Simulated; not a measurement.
Results of a calculation; reference values are marked as such.
Fractional charge and spin in the 6s shell of polonium: the spin-up occupation runs from 0 to 1 and the spin-down occupation from 0 to 1; the fullest corner is Po, [Xe] 4f14 5d10 6p(up 2, down 2) 6s(up 1, down 1). Code: a radial shooting solver on a logarithmic mesh with Libxc functionals. Model: scalar-relativistic Kohn-Sham, r2SCAN, spin-polarised, spherical densities, finite nucleus; meta-GGA in the generalised Kohn-Sham scheme; Fermi nuclear charge, rms radius of each element as measured or else 0.836 A^(1/3) + 0.57 fm. Energy (eV) above the fullest corner. The planes named below are the two flat planes that join the four corners, with an edge along up + down = one added electron.

| down \ up | 0 | 0.5 | 1 |
|---|---|---|---|
| 0 | 53.156 | 36.174 | 21.451 |
| 0.5 | 36.174 | 21.855 | 9.701 |
| 1 | 21.451 | 9.701 | 0.000 |

Corners above the fullest one (they belong to Po+ and the next ion): (up 1, down 0) 21.451 eV, (up 0, down 1) 21.451 eV, (up 0, down 0) 53.156 eV. With half an added electron in each spin the energy lies 0.404 eV from the planes, and with half an added electron in spin up alone -1.130 eV. The planes are only a guide here: the flat-plane condition holds for ground states with one frontier orbital, while this shell lies below other occupied shells, so the corners above the fullest one are inner-hole states and not the ground states of those ions.

Time and hardware: 6 timed runs behind this took 0.19 to 0.21 s of wall time each (median 0.2 s), on one thread (processor not recorded).
